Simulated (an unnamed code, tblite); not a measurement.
Two members of one family (Tetrabenzoporphyrin complexes), computed with the unnamed code in the gas phase; def2 core potentials for Ru, no spin–orbit coupling. HOMO and LUMO are taken over both spins. Singlets are spin-restricted. Names give formal oxidation states. The structures are stationary points that may keep the symmetry of their start. Remarks come from the PBE and PBE0 runs and from stability tests at other levels; not every state was tested. HOMO above LUMO (over both spins in singlets and doublets, within one spin in higher multiplets; at PBE or PBE0), or a gap under 0.15 eV within one spin, warns that the state may not be the lowest or that an electron is smeared out.

First: Mn tetrabenzoporphyrin (quartet, charge 0, PBE-D4/def2-SVP geometry).

```xyz
61

C    -2.749    3.539   -4.979
C    -3.659    3.959   -3.975
C    -3.548    3.499   -2.661
C    -2.502    2.602   -2.358
C    -1.591    2.183   -3.362
C    -1.711    2.652   -4.685
C    -0.664    1.281   -2.715
C     0.394    0.648   -3.361
C     1.294   -0.217   -2.765
N     1.292   -0.597   -1.424
C     2.366   -1.471   -1.267
C     2.735   -2.093   -0.088
C     2.091   -1.945    1.137
N     0.980   -1.150    1.372
C     0.661   -1.285    2.715
C    -0.395   -0.649    3.361
C    -1.294    0.218    2.766
N    -1.293    0.596    1.425
C    -2.365    1.471    1.267
C    -2.737    2.091    0.088
C    -2.094    1.941   -1.138
N    -0.983    1.148   -1.373
C    -3.064    1.657    2.530
C    -4.185    2.421    2.897
C    -4.609    2.374    4.232
C    -3.929    1.579    5.183
C    -2.812    0.815    4.817
C    -2.386    0.862    3.479
C     1.588   -2.187    3.360
C     1.708   -2.657    4.684
C     2.745   -3.544    4.977
C     3.656   -3.965    3.973
C     3.543   -3.504    2.660
C     2.499   -2.607    2.356
C     3.068   -1.654   -2.529
C     4.190   -2.416   -2.896
C     4.615   -2.366   -4.230
C     3.935   -1.570   -5.181
C     2.815   -0.810   -4.816
C     2.387   -0.859   -3.478
H    -2.865    3.921   -6.004
H    -4.466    4.660   -4.240
H    -4.257    3.830   -1.889
H    -1.010    2.331   -5.471
H     0.523    0.852   -4.432
H     3.607   -2.759   -0.120
H    -0.524   -0.853    4.432
H    -3.608    2.758    0.120
H    -4.720    3.044    2.164
H    -5.483    2.963    4.547
H    -4.284    1.560    6.225
H    -2.289    0.199    5.565
H     1.006   -2.338    5.470
H     2.860   -3.927    6.003
H     4.462   -4.665    4.237
H     4.255   -3.835    1.888
H     4.726   -3.038   -2.163
H     5.491   -2.952   -4.545
H     4.291   -1.549   -6.222
H     2.292   -0.193   -5.563
Mn   -0.001   -0.001    0.000
```

```json
{"level": "PBE-D4/def2-SVP", "HOMO (eV)": "-3.67", "LUMO (eV)": "-3.42", "gap (eV)": "0.25"}
{"level": "PBE-D4/def2-TZVP", "HOMO (eV)": "-3.81", "LUMO (eV)": "-3.55", "gap (eV)": "0.26"}
{"level": "PBE0-D4/def2-SVP", "HOMO (eV)": "-4.84", "LUMO (eV)": "-2.57", "gap (eV)": "2.27"}
{"level": "PBE0-D4/def2-TZVP", "HOMO (eV)": "-4.63", "LUMO (eV)": "-2.63", "gap (eV)": "2.00"}
```

Metal–donor distances: 4 × N 2.01 to 2.04 Å. The relaxed sextet lies at -0.83 eV (BHLYP-D4/def2-TZVP) to 0.39 eV (PBE-D4/def2-TZVP) from the quartet, so the order hangs on the level. Remarks: sextet lower at PBE0, spin-contaminated (⟨S²⟩ up to 3.97), spin-contaminated (⟨S²⟩ up to 1.76) (doublet).

Second: RuCO tetrabenzoporphyrin (singlet, charge 0, PBE-D4/def2-SVP geometry).

```xyz
63

C     3.624    4.654   -3.225
C     4.642    3.671   -3.189
C     4.418    2.423   -2.597
C     3.152    2.168   -2.039
C     2.133    3.153   -2.075
C     2.364    4.408   -2.668
C     0.975    2.568   -1.416
C    -0.247    3.212   -1.234
C    -1.371    2.707   -0.586
N    -1.474    1.450   -0.019
C    -2.740    1.330    0.523
C    -3.234    0.208    1.185
C    -2.553   -0.980    1.439
N    -1.254   -1.260    1.056
C    -0.945   -2.535    1.495
C     0.273   -3.183    1.305
C     1.400   -2.673    0.664
N     1.498   -1.423    0.082
C     2.770   -1.296   -0.445
C     3.260   -0.177   -1.114
C     2.583    1.014   -1.361
N     1.278    1.287   -0.993
C     3.532   -2.508   -0.184
C     4.848   -2.895   -0.490
C     5.276   -4.165   -0.084
C     4.410   -5.037    0.618
C     3.100   -4.654    0.926
C     2.663   -3.381    0.518
C    -2.086   -3.100    2.200
C    -2.299   -4.334    2.839
C    -3.545   -4.564    3.435
C    -4.562   -3.581    3.399
C    -4.353   -2.349    2.768
C    -3.105   -2.115    2.165
C    -3.484    2.562    0.309
C    -4.784    2.968    0.659
C    -5.198    4.254    0.292
C    -4.332    5.125   -0.410
C    -3.035    4.727   -0.757
C    -2.616    3.435   -0.393
H     3.830    5.626   -3.697
H     5.623    3.894   -3.635
H     5.215    1.665   -2.573
H     1.580    5.179   -2.699
H    -0.326    4.234   -1.632
H    -4.265    0.272    1.558
H     0.358   -4.198    1.715
H     4.297   -0.236   -1.474
H     5.530   -2.224   -1.034
H     6.302   -4.493   -0.313
H     4.775   -6.029    0.923
H     2.433   -5.339    1.473
H    -1.514   -5.104    2.872
H    -3.739   -5.523    3.939
H    -5.531   -3.790    3.877
H    -5.149   -1.590    2.747
H    -5.465    2.297    1.206
H    -6.211    4.595    0.552
H    -4.684    6.131   -0.685
H    -2.368    5.413   -1.302
Ru   -0.039   -0.045   -0.106
C    -0.624   -0.705   -1.646
O    -1.010   -1.141   -2.663
```

Task: What does the change do? Estimate second minus first.

Result: 
| level | Δ HOMO (eV) | Δ LUMO (eV) | Δ gap (eV) |
| --- | --- | --- | --- |
| PBE-D4/def2-SVP | -0.98 | 0.56 | 1.54 |
| PBE-D4/def2-TZVP | -0.89 | 0.62 | 1.51 |
| PBE0-D4/def2-SVP | -0.35 | 0.19 | 0.54 |
| PBE0-D4/def2-TZVP | -0.55 | 0.21 | 0.77 |

Metal–donor distances: 4 × N 2.07 Å, 1 × C 1.77 Å. The relaxed triplet lies at 1.57 eV (CAM-B3LYP-D4/def2-SVP) to 1.67 eV (PBE0-D4/def2-SVP) from the singlet. Remarks: restricted SCF unstable in HF, gap within one spin near zero at PBE or PBE0 (triplet).

Time and hardware: PBE-D4/def2-SVP single point in the unnamed code (5 runs, 61 to 63 atoms), 8 to 32 s each on one NVIDIA H100 GPU, with 4 to 5 threads; CAM-B3LYP-D4/def2-SVP single point in the unnamed code (2 runs, 63 atoms), 17 to 37 s each on one NVIDIA H100 GPU, with 5 threads; PBE0-D4/def2-SVP single point in the unnamed code (5 runs, 61 to 63 atoms), 8 to 52 s each on one NVIDIA H100 GPU, with 4 to 5 threads; PBE0-D4/def2-TZVP single point in the unnamed code (4 runs, 61 to 63 atoms), 18 s to 1.8 min each on one NVIDIA H100 GPU, with 4 to 5 threads; BHLYP-D4/def2-TZVP single point in the unnamed code (2 runs, 61 atoms), 49 to 82 s each on one NVIDIA H100 GPU, with 4 threads; PBE-D4/def2-SVP relaxation in the unnamed code (2 runs, 61 to 63 atoms), 63 to 90 s each on one NVIDIA H100 GPU, with 4 to 5 threads. Each time covers all that its run computed. The hosts and some GPUs were shared with other jobs. The unnamed code was a development build.
